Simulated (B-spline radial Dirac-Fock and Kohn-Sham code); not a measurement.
# Width and fluorescence yield of the M1 (3s) hole, Pa to Fm

These are calculated numbers from a radial B-spline solver; the model is a relativistic independent-particle model: LDA orbitals of the hole state, radiative multipoles to third order, Auger rates from the Coulomb interaction with a continuum orbital, Dirac-Fock energies. Free neutral atoms. Recommended widths: Campbell and Papp (2001); yields: xraylib tables.

| Z | element | Γ (eV) | recommended Γ | ω | Coster-Kronig yield |
| --- | --- | --- | --- | --- | --- |
| 91 | Pa | 19.6 | 15.5 | 0.00550 | 0.912 |
| 92 | U | 19.8 | 15.5 | 0.00583 | 0.911 |
| 93 | Np | 19.9 | – | 0.00619 | 0.910 |
| 94 | Pu | ? | ? | ? | ? |
| 95 | Am | 19.9 | – | 0.00707 | 0.906 |
| 96 | Cm | 20.0 | – | 0.00752 | 0.905 |
| 97 | Bk | 20.2 | – | 0.00797 | 0.904 |
| 98 | Cf | 20.3 | – | 0.00846 | 0.903 |
| 99 | Es | 20.4 | – | 0.00899 | 0.901 |
| 100 | Fm | 20.5 | – | 0.00955 | 0.900 |

Q: What does the model give for Pu?

A: Γ = 20.1 eV, ω = 0.00656, Coster-Kronig yield 0.909.
